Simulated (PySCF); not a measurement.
Geometry (Å), X unknown:
| atom | x | y | z |
| --- | --- | --- | --- |
| X1 | 0.01 | -0.01 | 0.39 |
| F2 | -0.01 | -0.03 | 2.45 |
| C3 | 0.02 | 0.00 | -1.60 |
| O4 | 0.03 | 0.01 | -2.77 |
| C5 | 2.06 | 0.00 | 0.28 |
| O6 | 3.20 | 0.01 | 0.10 |
| C7 | -2.05 | -0.02 | 0.25 |
| O8 | -3.19 | -0.03 | 0.06 |
| C9 | 0.00 | 2.05 | 0.31 |
| O10 | -0.01 | 3.19 | 0.17 |
| C11 | 0.02 | -2.07 | 0.29 |
| O12 | 0.03 | -3.21 | 0.13 |

Total charge -1, multiplicity 1, PBE0-D3(BJ)/def2-SVP geometry.

GIAO shieldings of the other atoms, PBE0, x2c-TZVPall-2c with free s on X and pcSseg-1 elsewhere, two-component X2C with screened spin–orbit coupling, gas phase (PySCF).

```
        atoms  spin-free (ppm)  with spin–orbit (ppm)
           F2            539.2                  552.8
           O4            -46.7                  -49.2
O6/O8/O10/O12            -54.4                  -56.8
           C3            -30.8                  -21.5
 C5/C7/C9/C11            -27.2                  -24.8
```

The difference holds spin–orbit coupling and the nuclei's own spin-dependent field terms, which count from fluorine on.

**Question.** What is X, and roughly what is its own shielding with spin–orbit coupling?

**Answer.** X is tungsten (W); σ = 7672 ppm at X1. The compound is [WF(CO)5]- ([O+]#[C-]->[W-]([F])(<-[C-]#[O+])(<-[C-]#[O+])(<-[C-]#[O+])<-[C-]#[O+], [C₅FO₅W]-).

Run times: of two timed runs behind this (inputs of 12 atoms), the shorter took 3.6 min of wall time and the longer 15 min, on one thread of Arm Neoverse V2. The hosts were shared with other jobs, which can slow a run.
